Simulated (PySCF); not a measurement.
**A survey of ¹⁵N NMR shifts**

- PBE0/pcSseg-1 with gauge-including orbitals
- GFN2-xTB geometry
- code: PySCF 2.14
- averaged over atoms made equivalent by symmetry, fast rotation or ring inversion, gas phase, non-relativistic Hamiltonian, single conformer

Shieldings were converted by a linear fit to measured shifts: ¹⁵N: δ = -148.07 − 0.921σ (rms 6.3 ppm, 71 shifts vs CH3NO2, solution or neat liquid). A few per cent of atoms miss by over 2 rms, more outside the fitted compound classes.

Task: Give the ¹⁵N shifts of `C/C=N/c1sncc1N`, `Cc1ccc(-n2nccn2)cc1`, `Cn1cnnc1-c1ccccc1`, `Cc1cccc(-n2ccnn2)c1`.

Result: 
| compound | environment | δ (ppm) |
| --- | --- | --- |
| [CH3:1]/[CH:2]=[N:3]/[c:4]1[s:5][n:6][cH:7][c:8]1[NH2:9] | N3: imine nitrogen | -86.1 |
| [CH3:1]/[CH:2]=[N:3]/[c:4]1[s:5][n:6][cH:7][c:8]1[NH2:9] | N6: pyridine-type nitrogen of an azole | -88.0 |
| [CH3:1]/[CH:2]=[N:3]/[c:4]1[s:5][n:6][cH:7][c:8]1[NH2:9] | N9: aniline-type nitrogen | -336.0 |
| [CH3:1][c:2]1[cH:3][cH:4][c:5](-[n:6]2[n:7][cH:8][cH:9][n:10]2)[cH:11][cH:12]1 | N7/10: pyridine-type nitrogen of an azole (×2) | -71.7 |
| [CH3:1][c:2]1[cH:3][cH:4][c:5](-[n:6]2[n:7][cH:8][cH:9][n:10]2)[cH:11][cH:12]1 | N6: pyrrole-type ring nitrogen | -129.9 |
| [CH3:1][n:2]1[cH:3][n:4][n:5][c:6]1-[c:7]1[cH:8][cH:9][cH:10][cH:11][cH:12]1 | N4: pyridine-type nitrogen of an azole | -56.1 |
| [CH3:1][n:2]1[cH:3][n:4][n:5][c:6]1-[c:7]1[cH:8][cH:9][cH:10][cH:11][cH:12]1 | N5: pyridine-type nitrogen of an azole | -56.3 |
| [CH3:1][n:2]1[cH:3][n:4][n:5][c:6]1-[c:7]1[cH:8][cH:9][cH:10][cH:11][cH:12]1 | N2: pyrrole-type ring nitrogen | -224.7 |
| [CH3:1][c:2]1[cH:3][cH:4][cH:5][c:6](-[n:7]2[cH:8][cH:9][n:10][n:11]2)[cH:12]1 | N11: pyridine-type nitrogen of an azole | -31.7 |
| [CH3:1][c:2]1[cH:3][cH:4][cH:5][c:6](-[n:7]2[cH:8][cH:9][n:10][n:11]2)[cH:12]1 | N10: pyridine-type nitrogen of an azole | -35.3 |
| [CH3:1][c:2]1[cH:3][cH:4][cH:5][c:6](-[n:7]2[cH:8][cH:9][n:10][n:11]2)[cH:12]1 | N7: pyrrole-type ring nitrogen | -136.5 |

Task: Order these by ¹⁵N shift, lowest first.
A. N[Si]([SiH3])([SiH3])C[SiH3]
B. N#CC1=C[C@@H]2C=C(F)[C@H]1O2
C. Cc1pc2ccccc2n1C

Result: A (-380.1 ppm, nitrogen bonded to Si, 2 H), C (-233.3 ppm, pyrrole-type ring nitrogen), B (-73.5 ppm, nitrile nitrogen).

Time and hardware: 7 timed runs behind this (PBE0/pcSseg-1 NMR shielding; inputs of 14 to 21 atoms) took 29 s to 2.6 min of wall time each (median 80 s), on one thread of various AMD EPYC and Arm Neoverse processors (where recorded). Some hosts were shared with other jobs, which can slow a run.
